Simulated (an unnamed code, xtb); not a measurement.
**Isomers of C3H6Si in order of energy**

4 gas-phase structures of C3H6Si, from a drawn sample of its isomers (lower ones may exist). Each was relaxed with GFN2-xTB:

A. `C#CC[SiH3]`, a singlet
B. `C=C1C[SiH2]1`, a singlet
C. `[SiH3]C1C=C1`, a singlet
D. `CC#C[SiH3]`, a singlet

Estimate their order in r2SCAN-D4/def2-SVP energy at these geometries, lowest first.

Calculated order at r2SCAN-D4/def2-SVP: D (0.0), A (49.1), B (52.1), C (129.8) kJ/mol. Less than 1 kcal/mol parts A and B, so the order within that pair means little.

Energies above the lowest of each column, in kJ/mol; the last columns are at PBE-D3(BJ)/def2-SVP geometries and were run for some of them only (a dash: not run or not comparable):

```json
{"structure": "D", "GFN2-xTB": "0.0", "HF/STO-3G": "0.0", "r2SCAN-D4/def2-SVP": "0.0", "PBE-D3(BJ)/def2-SVP": "0.0", "CCSD(T)/def2-SVP + ΔMP2/def2-TZVPP": "0.0"}
{"structure": "A", "GFN2-xTB": "35.8", "HF/STO-3G": "52.6", "r2SCAN-D4/def2-SVP": "49.1", "PBE-D3(BJ)/def2-SVP": "44.2", "CCSD(T)/def2-SVP + ΔMP2/def2-TZVPP": "45.6"}
{"structure": "B", "GFN2-xTB": "96.0", "HF/STO-3G": "132.9", "r2SCAN-D4/def2-SVP": "52.1", "PBE-D3(BJ)/def2-SVP": "42.1", "CCSD(T)/def2-SVP + ΔMP2/def2-TZVPP": "70.8"}
{"structure": "C", "GFN2-xTB": "126.3", "HF/STO-3G": "180.3", "r2SCAN-D4/def2-SVP": "129.8", "PBE-D3(BJ)/def2-SVP": "–", "CCSD(T)/def2-SVP + ΔMP2/def2-TZVPP": "–"}
```

Every level run on D puts it lowest or level with the lowest. Frequencies (PBE-D3(BJ)/def2-SVP) were run for A, B, D alone. ΔMP2 is the change of the MP2 energy from the smaller to the larger basis.

Over these structures GFN2-xTB departs from r2SCAN-D4/def2-SVP by 18.6 kJ/mol on average once a common shift is removed. The r2SCAN-D4/def2-SVP energy: about 1.3 s on a shared host. (unnamed code, xtb 6.7.1.)

Hardware used for the timed runs behind this: 2 threads of Intel Xeon at 2.7 GHz. The machines were shared, and the unnamed code was a development build.
